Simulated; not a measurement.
Ionisation ladder of promethium, from Pm6+ to Pm18+. Each ion is in the ground configuration listed by NIST, and IE = E(next ion) - E(this ion). All-electron calculation, scalar-relativistic Kohn-Sham, PBEsol, spin-polarised, spherical densities, finite nucleus; open shells are filled with parallel spins first (spin-orbit coupling, left out, can overturn this in heavy ions); Fermi nuclear charge, rms radius 4.962 fm. Program: a radial shooting solver on a logarithmic mesh with Libxc functionals.

species          configuration  IE, Delta-SCF (eV)  -e(HOMO) (eV)     HOMO  <r> HOMO (bohr)  IE, NIST (eV)    kind  error (eV)
Pm6+     [Kr] 4d10 4f3 5s2 5p4              96.949         84.503    4f up            0.839            101  theory      -4.051
Pm7+     [Kr] 4d10 4f3 5s2 5p3              116.45         101.78    4f up            0.827            116  theory        +0.5
Pm8+     [Kr] 4d10 4f3 5s2 5p2              131.56         119.41    4f up            0.812            138  theory        -6.4
Pm9+     [Kr] 4d10 4f3 5s2 5p1              146.77         137.58    4f up            0.797            155  theory        -8.2
Pm10+        [Kr] 4d10 4f3 5s2              169.46         156.23    4f up            0.783            174  theory        -4.5
Pm11+        [Kr] 4d10 4f2 5s2              196.87         182.89    4f up            0.753            202  theory        -5.1
Pm12+        [Kr] 4d10 4f1 5s2              225.68         211.02    4f up            0.726            229  theory        -3.3
Pm13+            [Kr] 4d10 5s2              252.01         243.25       5s             1.17            248  theory        +4.0
Pm14+            [Kr] 4d10 5s1              272.17         263.26    5s up             1.16            269  theory        +3.2
Pm15+                [Kr] 4d10              432.73         416.33       4d            0.642            430  theory        +2.7
Pm16+                 [Kr] 4d9              466.23         449.56  4d down            0.634            462  theory        +4.2
Pm17+                 [Kr] 4d8              500.30         483.36  4d down            0.626            497  theory        +3.3
Pm18+                 [Kr] 4d7              534.87         517.70  4d down            0.618            534  theory        +0.9

Reference values: NIST Atomic Spectra Database (exp. = measured, semi-emp. = semi-empirical, theory = theoretical value adopted there). The ionisation energy per charge of the ion left behind rises most, in proportion, at Pm15+ ([Kr] 4d10), from 18.145 to 27.045 eV. Open shells are spherical and high-spin; term and fine-structure splittings are not resolved. Spin-orbit splitting is averaged out at the scalar-relativistic level.

Time and hardware: 14 timed runs behind this took 0.18 to 3.7 s of wall time each (median 0.21 s), on one thread (processor not recorded).
